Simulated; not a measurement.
## CHCl2F2Ge: where a starting geometry ends

The starting geometry of this gas-phase doublet was optimised with GFN2-xTB.

```xyz
7

C     0.9691    0.6236   -0.9701
Cl   -1.5784   -0.7589    0.9236
Cl    1.6727   -0.7639    1.9590
F     0.3313    1.5826   -1.6573
F     0.6670   -0.5598   -1.5258
Ge    0.1530    0.5208    1.0904
H     2.0492    0.7896   -1.0005
```

Problem. Where would you expect an optimisation with PBE0-D3(BJ)/def2-SVP to take it?

Solution. It keeps its bonds, and is `F[CH](F)[Ge]([Cl])[Cl]`.

The energy falls by 0.16 eV over 11 steps:

```tsv
step	E − E(last) (eV)
1	0.155
2	0.046
3	0.007
4	0.001
5	0.000
7	0.000
8	0.000
9	0.000
10	0.000
11	0.000
```

Final geometry (Å):

```xyz
7

C     0.9310    0.5922   -0.9426
Cl   -1.6141   -0.6552    0.8924
Cl    1.7129   -0.7622    1.9817
F     0.2625    1.5526   -1.5983
F     0.7266   -0.5821   -1.5539
Ge    0.2331    0.4661    0.9762
H     2.0117    0.8225   -0.9361
```

Frequencies at the end are all real (lowest 29 cm⁻¹). Open shells are spin-unrestricted. Run with an electronic-structure code, 83 s on 2 threads of Arm Neoverse V1, on a shared host.
